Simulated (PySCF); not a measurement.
Species: C5H10OSi.
Atom-mapped SMILES: `[CH3:1][O:2][C@@H:3]1[CH:4]=[CH:5][CH2:6][SiH2:7]1` (hydrogens: H8, H9, H10 on C1; H11 on C3; H12 on C4; H13 on C5; H14, H15 on C6; H16, H17 on Si7)

All values: PBE0/pcSseg-1 and wB97X-D/def2-SVPD (PySCF, non-relativistic), on one gas-phase PBE0-D3(BJ)/def2-SVP geometry that isn't relaxed in the solvent. The solvent is an IEF-PCM continuum (Bondi radii, 1.10 Å for H, scaled by 1.2). Only the electrostatic response of the medium enters.

Gas phase at PBE0/pcSseg-1: HOMO -6.82 eV, LUMO 0.23 eV, dipole 1.08 D.

Problem. What does the continuum do to the energy, the frontier levels and the dipole at PBE0/pcSseg-1 in tetrahydrofuran and water?

Solution. 
```tsv
solvent	ε	E(solvent) − E(gas) (kcal/mol)	polarisation term (kcal/mol)	distortion of the solute (kcal/mol)	HOMO (eV)	LUMO (eV)	dipole (D)
tetrahydrofuran	7.426	-2.79	-3.12	0.33	-6.82	0.24	1.47
water	78.36	-3.52	-4.07	0.55	-6.84	0.23	1.60
```

The first energy column is the sum of the next two and covers electrostatics alone. From tetrahydrofuran to water the lowering changes by a factor 1.26, Onsager's factor (ε − 1)/(2ε + 1) by 1.21 and ε itself by 10.6.

Problem. Which radius a makes the point-dipole formula ΔE = −[(ε − 1)/(2ε + 1)]·μ²/a³ give the value in water, with the gas-phase dipole?

Solution. μ = 0.425 au and |ΔE| = 0.00561 Eh give a = 1.33 Å; the farthest nucleus lies 3.57 Å from the centroid of the nuclei, so such a sphere wouldn't even hold the nuclei. The formula assumes a rigid point dipole at the centre of a sphere.

Problem. Which IAO charges (PBE0/pcSseg-1) respond most in tetrahydrofuran (means over atoms taken as equivalent)?

Solution. 
| atoms | environment | gas (e) | solvent (e) | change |
| --- | --- | --- | --- | --- |
| O2 | ether oxygen | -0.378 | -0.396 | -0.018 |
| C4 | alkene CH carbon | -0.159 | -0.172 | -0.013 |
| H11 | methine hydrogen | +0.119 | +0.128 | +0.009 |
| H15 | methylene hydrogen | +0.155 | +0.161 | +0.006 |
| H13 | vinylic hydrogen | +0.147 | +0.153 | +0.006 |
| C1 | methoxy carbon | -0.189 | -0.195 | -0.006 |

Problem. Which Mayer bond orders change most in tetrahydrofuran?

Solution. 
```csv
bond,length (Å),gas,solvent,change
C1–O2,1.390,0.948,0.938,-0.010
O2–C3,1.409,0.875,0.865,-0.010
C3–C4,1.503,1.024,1.019,-0.005
C6–Si7,1.900,0.910,0.913,+0.003
C6–H14,1.103,0.937,0.934,-0.003
C6–H15,1.104,0.929,0.926,-0.003
Si7–C3,1.932,0.850,0.852,+0.002
C1–H10,1.099,0.973,0.971,-0.002
```

Problem. How do the nuclear quadrupole coupling constants eQVzz/h respond in tetrahydrofuran?

Solution. 
```tsv
nucleus	Q (barn)	gas (MHz)	solvent (MHz)	η gas	η solvent
17O at O2	-0.0256	12.25	12.11	0.97	0.97
```

Gas phase at wB97X-D/def2-SVPD: HOMO -8.73 eV, LUMO 1.95 eV, dipole 1.07 D.

Problem. What does the continuum do to the energy, the frontier levels and the dipole at wB97X-D/def2-SVPD in tetrahydrofuran?

Solution. 
```
        solvent      ε  E(solvent) − E(gas) (kcal/mol)  polarisation term (kcal/mol)  distortion of the solute (kcal/mol)  HOMO (eV)  LUMO (eV)  dipole (D)
tetrahydrofuran  7.426                           -2.82                         -3.23                                 0.41      -8.74       1.98        1.52
```

Problem. How does the static polarisability (wB97X-D/def2-SVPD, frozen core, with the continuum's full static response) change?

Solution. 
```
         medium  isotropic (au)  principal values (au)  ⟨r²⟩ of the electrons (bohr²)
            gas            89.1      71.8, 89.8, 105.7                          997.5
tetrahydrofuran           115.2     95.5, 116.8, 133.4                          996.5
```

The isotropic value in tetrahydrofuran is 1.29 times the gas-phase one; no cavity-field correction is applied. ⟨r²⟩ is taken about the centre of nuclear charge.

The pairwise dispersion term of wB97X-D wasn't added to the energies; at a given geometry it leaves orbitals and properties as they are.

Wall times with 17 atoms in the input: PBE0/pcSseg-1 NMR shielding (3 runs), 21 to 27 s each; TDDFT wB97X-D/def2-SVPD (2 runs), 43 s to 2.9 min each. They ran on one thread of Arm Neoverse V2. This isn't a like-for-like benchmark. The hosts were shared, so the times are rough.
